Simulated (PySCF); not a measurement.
PySCF input for C₃H₉FOSi, SMILES [SiH2](O)C(F)(C)C, M06-2X/def2-TZVP. Geometry optimised at r2SCAN-D4/def2-SVP. The structure was generated by enumeration, and PubChem lists no compound with its InChIKey, so it may never have been made. One conformer was computed; it need not be the lowest.

```python
import numpy as np
from pyscf import gto, scf, dft, lo
from pyscf.data import radii
from pyscf.prop.polarizability import rks as pol

mol = gto.M(
    atom='''
    C    -0.99193999   -1.17838096    0.97720533
    C    -0.69742501   -0.09524988   -0.04185860
    C    -1.89015401    0.78965201   -0.33293598
    F    -0.36624187   -0.77247984   -1.26971071
    Si    0.95010863    0.81720319    0.28972316
    O     2.14804720   -0.33035637    0.11665136
    H    -1.82708295   -1.80949200    0.62948542
    H    -0.11012147   -1.81897826    1.13356886
    H    -1.26949588   -0.73379378    1.94596828
    H    -1.66871742    1.50107078   -1.14306005
    H    -2.17306270    1.36404516    0.56407297
    H    -2.75652398    0.17787872   -0.63673072
    H     1.04996191    1.35723842    1.67422576
    H     1.06091185    1.92993277   -0.70350787
    H     1.98152287   -0.90970390   -0.64042561
    ''',
    basis='def2-TZVP',
    charge=0,
    spin=0,
    max_memory=1600,
    verbose=4,
)
mf = dft.RKS(mol, xc='m06-2x').density_fit(auxbasis='def2-universal-jkfit')
mf.grids.level = 4
mf.conv_tol = 1e-10
mf.max_cycle = 100
mf.kernel()
mf.analyze()

# [left out here: the lines that compute and print the populations, bond orders and multipoles]
```

Log of the run:

```
PySCF version 2.14.0

[INPUT] verbose = 4
[INPUT] num. atoms = 15
[INPUT] num. electrons = 58
[INPUT] charge = 0
[INPUT] spin (= nelec alpha-beta = 2S) = 0
[INPUT] symmetry False subgroup None
[INPUT] Mole.unit = angstrom
[INPUT] Symbol           X                Y                Z      unit          X                Y                Z       unit  Magmom
[INPUT]  1 C     -0.991939990000  -1.178380960000   0.977205330000 AA   -1.874494913104  -2.226817284802   1.846650441165 Bohr   0.0
[INPUT]  2 C     -0.697425010000  -0.095249880000  -0.041858600000 AA   -1.317942261322  -0.179996186598  -0.079101289958 Bohr   0.0
[INPUT]  3 C     -1.890154010000   0.789652010000  -0.332935980000 AA   -3.571873412148   1.492226032612  -0.629157819214 Bohr   0.0
[INPUT]  4 F     -0.366241870000  -0.772479840000  -1.269710710000 AA   -0.692096829649  -1.459775334348  -2.399405499327 Bohr   0.0
[INPUT]  5 Si     0.950108630000   0.817203190000   0.289723160000 AA    1.795445099286   1.544290217221   0.547497424344 Bohr   0.0
[INPUT]  6 O      2.148047200000  -0.330356370000   0.116651360000 AA    4.059220910639  -0.624283062805   0.220439122458 Bohr   0.0
[INPUT]  7 H     -1.827082950000  -1.809492000000   0.629485420000 AA   -3.452686382362  -3.419444304591   1.189555043207 Bohr   0.0
[INPUT]  8 H     -0.110121470000  -1.818978260000   1.133568860000 AA   -0.208099418735  -3.437370737938   2.142134688735 Bohr   0.0
[INPUT]  9 H     -1.269495880000  -0.733793780000   1.945968280000 AA   -2.398999529464  -1.386669276109   3.677347096291 Bohr   0.0
[INPUT] 10 H     -1.668717420000   1.501070780000  -1.143060050000 AA   -3.153418903091   2.836612667787  -2.160070438432 Bohr   0.0
[INPUT] 11 H     -2.173062700000   1.364045160000   0.564072970000 AA   -4.106493354508   2.577671773939   1.065943427570 Bohr   0.0
[INPUT] 12 H     -2.756523980000   0.177878720000  -0.636730720000 AA   -5.209075377996   0.336142064188  -1.203246675897 Bohr   0.0
[INPUT] 13 H      1.049961910000   1.357238420000   1.674225760000 AA    1.984140451125   2.564808899537   3.163828157092 Bohr   0.0
[INPUT] 14 H      1.060911850000   1.929932770000  -0.703507870000 AA    2.004832838806   3.647044374123  -1.329437200776 Bohr   0.0
[INPUT] 15 H      1.981522870000  -0.909703900000  -0.640425610000 AA    3.744535533862  -1.719091225449  -1.210229006058 Bohr   0.0

nuclear repulsion = 330.254149304898
number of shells = 104
number of NR pGTOs = 365
number of NR cGTOs = 246
basis = def2-TZVP
ecp = {}


******** <class 'pyscf.df.df_jk.DFRKS'> ********
method = DFRKS
initial guess = minao
damping factor = 0
level_shift factor = 0
DIIS = <class 'pyscf.scf.diis.CDIIS'>
diis_start_cycle = 1
diis_space = 8
diis_damp = 0
SCF conv_tol = 1e-10
SCF conv_tol_grad = None
SCF max_cycles = 100
direct_scf = False
XC library pyscf.dft.libxc version 7.1.2
    S. Lehtola, C. Steigemann, M. J. T. Oliveira, and M. A. L. Marques,  SoftwareX 7, 1–5 (2018)
XC functionals = m06-2x
    Y. Zhao and D. G. Truhlar,  Theor. Chem. Acc. 120, 215 (2008)
    Y. Zhao and D. G. Truhlar,  Theor. Chem. Acc. 120, 215 (2008)
radial grids:
    Treutler-Ahlrichs [JCP 102, 346 (1995); DOI:10.1063/1.469408] (M4) radial grids

becke partition: Becke, JCP 88, 2547 (1988); DOI:10.1063/1.454033
pruning grids: <function nwchem_prune>
grids dens level: 4
symmetrized grids: False
atomic radii adjust function: <function treutler_atomic_radii_adjust>
small_rho_cutoff = 0
Set gradient conv threshold to 1e-05
Initial guess from minao.
tot grids = 313216
******** <class 'pyscf.df.df.DF'> ********
auxbasis = def2-universal-jkfit
init E= -584.722585152393
  HOMO = -0.301632561119533  LUMO = -0.0264942308103282  gap/eV = 7.48690
cycle= 1 E= -584.214551055598  delta_E= 0.508  |g|= 0.771  |ddm|= 2.66
  HOMO = -0.275396780652962  LUMO = 0.0359027701518333  gap/eV = 8.47089
cycle= 2 E= -584.168428079958  delta_E= 0.0461  |g|= 0.985  |ddm|= 1.18
  HOMO = -0.336555929203946  LUMO = 0.0352318969422907  gap/eV = 10.11686
cycle= 3 E= -584.326695860986  delta_E= -0.158  |g|= 0.0623  |ddm|= 0.671
  HOMO = -0.34349771761274  LUMO = 0.0358372638237278  gap/eV = 10.32223
cycle= 4 E= -584.32739172542  delta_E= -0.000696  |g|= 0.0301  |ddm|= 0.0632
  HOMO = -0.341286951067167  LUMO = 0.0364956630119693  gap/eV = 10.27999
cycle= 5 E= -584.327605186055  delta_E= -0.000213  |g|= 0.00585  |ddm|= 0.026
  HOMO = -0.341821018110523  LUMO = 0.0364744282477067  gap/eV = 10.29394
cycle= 6 E= -584.327613828416  delta_E= -8.64e-06  |g|= 0.00151  |ddm|= 0.00595
  HOMO = -0.341755460582265  LUMO = 0.0364830240980902  gap/eV = 10.29239
cycle= 7 E= -584.327614178718  delta_E= -3.5e-07  |g|= 0.000845  |ddm|= 0.00178
  HOMO = -0.341784719645211  LUMO = 0.0364733658543897  gap/eV = 10.29293
cycle= 8 E= -584.327614295912  delta_E= -1.17e-07  |g|= 0.000131  |ddm|= 0.000586
  HOMO = -0.341791386000788  LUMO = 0.0364802953730927  gap/eV = 10.29330
cycle= 9 E= -584.327614299604  delta_E= -3.69e-09  |g|= 4.47e-05  |ddm|= 0.000212
[...]
pop of  3 F 4s            0.00033
pop of  3 F 5s            0.00003
pop of  3 F 2px           1.94519
pop of  3 F 2py           1.87500
pop of  3 F 2pz           1.66385
pop of  3 F 3px           0.00442
pop of  3 F 3py           0.00315
pop of  3 F 3pz           0.00144
pop of  3 F 4px           0.00031
pop of  3 F 4py           0.00028
pop of  3 F 4pz           0.00030
pop of  3 F 3dxy          0.00029
pop of  3 F 3dyz          0.00163
pop of  3 F 3dz^2         0.00143
pop of  3 F 3dxz          0.00087
pop of  3 F 3dx2-y2       0.00027
pop of  3 F 4dxy          0.00003
pop of  3 F 4dyz          0.00013
pop of  3 F 4dz^2         0.00012
pop of  3 F 4dxz          0.00007
pop of  3 F 4dx2-y2       0.00003
pop of  3 F 4f-3          0.00000
pop of  3 F 4f-2          0.00003
pop of  3 F 4f-1          0.00007
pop of  3 F 4f+0          0.00004
pop of  3 F 4f+1          0.00003
pop of  3 F 4f+2          0.00003
pop of  3 F 4f+3          0.00000
pop of  4 Si 1s           1.99999
pop of  4 Si 2s           1.99968
pop of  4 Si 3s           0.99040
pop of  4 Si 4s           0.00396
pop of  4 Si 5s           0.00028
pop of  4 Si 2px          1.99993
pop of  4 Si 2py          1.99993
pop of  4 Si 2pz          1.99994
pop of  4 Si 3px          0.54476
pop of  4 Si 3py          0.64050
pop of  4 Si 3pz          0.82378
pop of  4 Si 4px          0.01040
pop of  4 Si 4py          0.00931
pop of  4 Si 4pz          0.00991
pop of  4 Si 5px          0.00161
pop of  4 Si 5py          0.00115
pop of  4 Si 5pz          0.00048
pop of  4 Si 6px          0.00008
pop of  4 Si 6py          0.00007
pop of  4 Si 6pz          0.00003
pop of  4 Si 3dxy         0.00673
pop of  4 Si 3dyz         0.01292
pop of  4 Si 3dz^2        0.01001
pop of  4 Si 3dxz         0.00519
pop of  4 Si 3dx2-y2      0.01380
pop of  4 Si 4dxy         0.00272
pop of  4 Si 4dyz         0.00297
pop of  4 Si 4dz^2        0.00186
pop of  4 Si 4dxz         0.00099
pop of  4 Si 4dx2-y2      0.00215
pop of  4 Si 4f-3         0.00081
pop of  4 Si 4f-2         0.00033
pop of  4 Si 4f-1         0.00093
pop of  4 Si 4f+0         0.00061
pop of  4 Si 4f+1         0.00022
pop of  4 Si 4f+2         0.00043
pop of  4 Si 4f+3         0.00057
pop of  5 O 1s            1.99998
pop of  5 O 2s            1.63972
pop of  5 O 3s            0.00236
pop of  5 O 4s            0.00093
pop of  5 O 5s            0.00006
pop of  5 O 2px           1.80041
pop of  5 O 2py           1.63138
pop of  5 O 2pz           1.65628
pop of  5 O 3px           0.00506
pop of  5 O 3py           0.00503
pop of  5 O 3pz           0.00490
pop of  5 O 4px           0.00113
pop of  5 O 4py           0.00093
pop of  5 O 4pz           0.00061
pop of  5 O 3dxy          0.00345
pop of  5 O 3dyz          0.00209
pop of  5 O 3dz^2         0.00235
pop of  5 O 3dxz          0.00291
pop of  5 O 3dx2-y2       0.00182
pop of  5 O 4dxy          0.00039
pop of  5 O 4dyz          0.00011
pop of  5 O 4dz^2         0.00015
pop of  5 O 4dxz          0.00031
pop of  5 O 4dx2-y2       0.00024
pop of  5 O 4f-3          0.00015
pop of  5 O 4f-2          0.00015
pop of  5 O 4f-1          0.00042
pop of  5 O 4f+0          0.00004
pop of  5 O 4f+1          0.00003
pop of  5 O 4f+2          0.00016
pop of  5 O 4f+3          0.00013
pop of  6 H 1s            0.87808
pop of  6 H 2s            0.00414
pop of  6 H 3s            0.00246
pop of  6 H 2px           0.00035
pop of  6 H 2py           0.00029
pop of  6 H 2pz           0.00008
pop of  7 H 1s            0.87373
pop of  7 H 2s            0.00443
pop of  7 H 3s            0.00251
pop of  7 H 2px           0.00042
pop of  7 H 2py           0.00034
pop of  7 H 2pz           0.00004
pop of  8 H 1s            0.87611
pop of  8 H 2s            0.00337
pop of  8 H 3s            0.00232
pop of  8 H 2px           0.00008
pop of  8 H 2py           0.00008
pop of  8 H 2pz           0.00066
pop of  9 H 1s            0.87432
pop of  9 H 2s            0.00396
pop of  9 H 3s            0.00246
pop of  9 H 2px           0.00003
pop of  9 H 2py           0.00029
pop of  9 H 2pz           0.00044
pop of  10 H 1s           0.87710
pop of  10 H 2s           0.00338
pop of  10 H 3s           0.00229
pop of  10 H 2px          0.00013
pop of  10 H 2py          0.00026
pop of  10 H 2pz          0.00043
pop of  11 H 1s           0.87790
pop of  11 H 2s           0.00415
pop of  11 H 3s           0.00246
pop of  11 H 2px          0.00043
pop of  11 H 2py          0.00020
pop of  11 H 2pz          0.00009
pop of  12 H 1s           1.10427
pop of  12 H 2s           0.00322
pop of  12 H 3s           0.00081
pop of  12 H 2px          0.00015
pop of  12 H 2py          0.00063
pop of  12 H 2pz          0.00418
pop of  13 H 1s           1.11599
pop of  13 H 2s           0.00319
pop of  13 H 3s           0.00123
pop of  13 H 2px          0.00018
pop of  13 H 2py          0.00247
pop of  13 H 2pz          0.00240
pop of  14 H 1s           0.62940
pop of  14 H 2s           0.00731
pop of  14 H 3s           0.00549
pop of  14 H 2px          0.00152
pop of  14 H 2py          0.00127
pop of  14 H 2pz          0.00119
 [note: PySCF takes these on meta-Lowdin orbitals]
 ** Mulliken atomic charges  **
charge of    0C =     -0.33666
charge of    1C =      0.09294
charge of    2C =     -0.33561
charge of    3F =     -0.37281
charge of    4Si =      0.90056
charge of    5O =     -0.76370
charge of    6H =      0.11460
charge of    7H =      0.11853
charge of    8H =      0.11738
charge of    9H =      0.11851
charge of   10H =      0.11641
charge of   11H =      0.11477
charge of   12H =     -0.11327
charge of   13H =     -0.12547
charge of   14H =      0.35381
Dipole moment(X, Y, Z, Debye): -1.66728,  0.43621,  0.60199
Mulliken charges [-0.4144  0.0022 -0.426  -0.2651  0.4753 -0.5636  0.1529  0.157   0.1502
  0.1589  0.1499  0.1498 -0.0298 -0.0404  0.343 ] spin [0. 0. 0. 0. 0. 0. 0. 0. 0. 0. 0. 0. 0. 0. 0.]
lowdin charges [-0.2884 -0.4826 -0.2898  0.0545  0.2374 -0.1435  0.1302  0.1327  0.1353
  0.1319  0.1355  0.1308 -0.0334 -0.0368  0.1862] spin [0. 0. 0. 0. 0. 0. 0. 0. 0. 0. 0. 0. 0. 0. 0.]
meta_lowdin charges [-0.3367  0.0929 -0.3356 -0.3728  0.9006 -0.7637  0.1146  0.1185  0.1174
  0.1185  0.1164  0.1148 -0.1133 -0.1255  0.3538] spin [0. 0. 0. 0. 0. 0. 0. 0. 0. 0. 0. 0. 0. 0. 0.]
IAO charges [-0.4184  0.0389 -0.4178 -0.3727  1.0511 -0.8132  0.1434  0.1477  0.1452
  0.1479  0.1442  0.1434 -0.1485 -0.1613  0.3699] spin [0. 0. 0. 0. 0. 0. 0. 0. 0. 0. 0. 0. 0. 0. 0.]
bond order C1-C2: Mayer 0.985, Wiberg (Lowdin) 1.255
bond order C1-C3: Mayer -0.040, Wiberg (Lowdin) 0.151
bond order C2-C3: Mayer 0.966, Wiberg (Lowdin) 1.263
bond order C1-F4: Mayer -0.014, Wiberg (Lowdin) 0.105
bond order C2-F4: Mayer 0.888, Wiberg (Lowdin) 1.426
bond order C3-F4: Mayer -0.015, Wiberg (Lowdin) 0.103
bond order C1-Si5: Mayer -0.005, Wiberg (Lowdin) 0.145
bond order C2-Si5: Mayer 0.959, Wiberg (Lowdin) 0.957
bond order C3-Si5: Mayer -0.006, Wiberg (Lowdin) 0.137
bond order F4-Si5: Mayer 0.026, Wiberg (Lowdin) 0.142
bond order Si5-O6: Mayer 1.125, Wiberg (Lowdin) 1.650
bond order C1-H7: Mayer 0.962, Wiberg (Lowdin) 0.889
bond order C1-H8: Mayer 0.953, Wiberg (Lowdin) 0.889
bond order C1-H9: Mayer 0.954, Wiberg (Lowdin) 0.888
bond order C3-H10: Mayer 0.962, Wiberg (Lowdin) 0.892
bond order C3-H11: Mayer 0.953, Wiberg (Lowdin) 0.888
bond order C3-H12: Mayer 0.960, Wiberg (Lowdin) 0.888
bond order Si5-H13: Mayer 0.950, Wiberg (Lowdin) 0.931
bond order Si5-H14: Mayer 0.945, Wiberg (Lowdin) 0.924
bond order Si5-H15: Mayer 0.029, Wiberg (Lowdin) 0.113
bond order O6-H15: Mayer 0.859, Wiberg (Lowdin) 1.006
dipole / D [-1.6673  0.4362  0.602 ] traceless quadrupole (Buckingham) / D A [[-1.9906 -1.4768 -4.7027]
 [-1.4768  2.5145 -0.1082]
 [-4.7027 -0.1082 -0.5239]]
ESP charges [-0.593   0.4295 -0.7025 -0.2876  0.4811 -0.6288  0.178   0.1563  0.1623
  0.1824  0.1799  0.2097 -0.0708 -0.1041  0.4076]
Isotropic polarizability 65.2433995561
Polarizability anisotropy 6.37306545153
```

Self-consistency was reached.
